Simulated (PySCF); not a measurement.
**CH10Ge2Si**

The system: CH10Ge2Si, a small molecule; neutral, singlet. The structure, one conformer, was relaxed in the gas phase by PBE0-D3(BJ)/def2-SVP. No frequency run checks that it is a minimum.

SMILES: [CH3][GeH]([SiH3])[GeH3]

Coordinates in Å:
```
Ge1     0.015    0.176   -0.583
Si2     1.831   -1.052    0.356
C3     -0.071    1.976    0.199
Ge4    -2.056   -1.019   -0.175
H5      0.219    0.292   -2.111
H6      1.914   -2.416   -0.251
H7      3.133   -0.348    0.132
H8      1.623   -1.200    1.830
H9     -0.203    1.910    1.288
H10     0.858    2.525   -0.012
H11    -0.916    2.537   -0.226
H12    -2.018   -2.423   -0.807
H13    -2.285   -1.179    1.342
H14    -3.259   -0.252   -0.761
```

Shieldings: GIAO PBE0/pcSseg-1. Shifts are against computed references at the same level: C TMS (σ 184.4 ppm), H TMS (σ 31.27 ppm), Si TMS (σ 352.0 ppm). Core levels by delta-SCF with SCAN, pcX-2 on the ionised atom and pcseg-1 elsewhere, spin-free X2C (2p3/2 is the spin-free 2p value less a third of a first-order spin-orbit splitting); from the vacuum level, for chosen atoms.

Give the NMR and core-level values of the distinct atoms.


| atoms | bonded to | σ (ppm) | δ (ppm) | core level (eV) |
| --- | --- | --- | --- | --- |
| Ge1 | 1 C + 1 Ge + 1 Si + 1 H | 1576.2 | - | - |
| Si2 | 1 Ge + 3 H | 449.0 | -97.0 | 2p3/2 106.37 |
| C3 | 1 Ge + 3 H | 189.9 | -5.5 | 1s 290.20 |
| Ge4 | 1 Ge + 3 H | 1650.2 | - | - |
| H5 | 1 Ge | 27.41 | 3.86 | - |
| H6 H7 H8 | 1 Si | 27.59 | 3.67 | - |
| H9 H10 H11 | 1 C | 30.83 | 0.44 | - |
| H12 H13 H14 | 1 Ge | 27.67 | 3.59 | - |

Values are those of this one static structure, with the three H of a rotating XH3 group averaged; atoms that internal rotation interchanges would show their mean in an NMR spectrum.

By CAM-B3LYP/def2-SVPD (TDDFT singlets, Tamm-Dancoff triplets, ionisation by delta-SCF), where does absorption start, and what does vertical ionisation take?

The lowest singlet lies at 6.69 eV (f 0.103), the strongest of the first 6 at 7.10 eV (f 0.231), the lowest triplet at 5.89 eV; vertical ionisation takes 9.47 eV.

Shieldings and excitations lack spin-orbit coupling, which matters at and next to atoms heavier than Zn.

Time and hardware: 3 timed runs behind this (inputs of 14 atoms) needed 28 s to 2.3 min of wall time each, on one thread of Intel Xeon Platinum 8375C. Among them: PBE0/pcSseg-1 NMR shielding, 67 s; TDDFT CAM-B3LYP/def2-SVPD, 2.3 min. This isn't a like-for-like benchmark. The hosts were shared with other jobs.
